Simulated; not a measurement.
The same redistribution along the group B, Ga, In.

Calculated with an electronic-structure code (gas phase, PBE0-D4/def2-TZVP geometries, no zero-point term in ΔE). CCSD(T)/CBS is the MP2 limit (def2-TZVPP, def2-QZVPP) plus CCSD(T) − MP2 in def2-TZVPP, frozen cores. Functionals use def2-TZVPP. B3LYP here is the variant with VWN-RPA as its local correlation; programs differ in this. Elements past krypton have def2 core potentials. For Ga, In outer-core shells are correlated without core-valence functions, which leaves a few kJ/mol of doubt a bond. Scalar relativity is left out up to krypton. One conformer a species, not always the lowest.

```csv
reaction,PBE-D4 (eV),B3LYP-D4 (eV),CCSD(T)/CBS(def2) (eV)
`COB(C)N` + `[SiH3][SiH2]CCl` → `CBOC` + `N[SiH]([SiH3])CCl`,0.61,0.57,0.55
`C[O][Ga]([CH3])[NH2]` + `[SiH3][SiH2]CCl` → `C[O][GaH][CH3]` + `N[SiH]([SiH3])CCl`,-0.07,-0.08,0.00
`C[O][In]([CH3])[NH2]` + `[SiH3][SiH2]CCl` → `C[O][InH][CH3]` + `N[SiH]([SiH3])CCl`,-0.38,-0.43,-0.32
```

Largest T1 diagnostic: 0.015, for `C[O][InH][CH3]`.

Wall-clock times of runs on species here: PBE0-D4/def2-TZVP vibrational analysis (5 runs), 2.1 to 3.2 min each. They ran on 2 to 4 threads of AMD EPYC 7R13 or Arm Neoverse V2 (where recorded), plus one NVIDIA H100 GPU for 2 of the runs. Some shared hosts and GPUs; development build.
